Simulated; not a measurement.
Lr LXXVIII, 26 electrons, occupied as [Ar] 3d8. Method: Dirac Kohn-Sham, relativistic LDA (MacDonald-Vosko exchange, VWN5 correlation), spin-unpolarised, spherical densities, finite nucleus; open shells fill j = l - 1/2 first; Fermi nuclear charge, rms radius 5.95 fm (estimated from 0.836 A^(1/3) + 0.57 fm); computed with a radial shooting solver on a logarithmic mesh with Libxc functionals.

Normalised radial functions P(r) = r R(r) (large component), r in bohr:

r	3p1/2	3d3/2	4p1/2
0.00156	0.2846	0.0015	0.1750
0.001967	0.3474	0.0024	0.2136
0.002481	0.4258	0.0039	0.2617
0.003129	0.5238	0.0065	0.3217
0.003946	0.6459	0.0110	0.3963
0.004976	0.7963	0.0186	0.4880
0.006326	0.9850	0.0322	0.6024
0.007978	1.1986	0.0547	0.7307
0.01006	1.4345	0.0927	0.8703
0.01269	1.6711	0.1561	1.0062
0.016	1.8668	0.2596	1.1099
0.02018	1.9545	0.4232	1.1367
0.02545	1.8427	0.6713	1.0267
0.03209	1.4322	1.0265	0.7187
0.04047	0.6564	1.4960	0.1822
0.05104	-0.4536	2.0502	-0.5292
0.06437	-1.7069	2.5986	-1.2241
0.08118	-2.7524	2.9859	-1.5739
0.1024	-3.2068	3.0356	-1.2386
0.1291	-2.8921	2.6491	-0.1343
0.1628	-2.0100	1.9103	1.3259
0.2053	-1.0381	1.0833	2.3401
0.259	-0.3753	0.4532	2.3216
0.3266	-0.0875	0.1290	1.4862
0.4118	-0.0118	0.0226	0.6029
0.5194	-0.0008	0.0021	0.1441
0.655	0.0000	0.0001	0.0181

3p1/2: eigenvalue -12792.5 eV, 1 radial node at r = 0.0467 bohr, <r> = 0.112 bohr, 90 % of the charge inside 0.170 bohr. 3d3/2: eigenvalue -10544.1 eV, 0 radial nodes, <r> = 0.112 bohr, 90 % of the charge inside 0.172 bohr. 4p1/2 (empty): eigenvalue -6522.5 eV, 2 radial nodes at r = 0.0431, 0.132 bohr, <r> = 0.229 bohr, 90 % of the charge inside 0.329 bohr.

Timing: the calculation behind this needed 0.06 s (wall time) on one thread (processor not recorded).
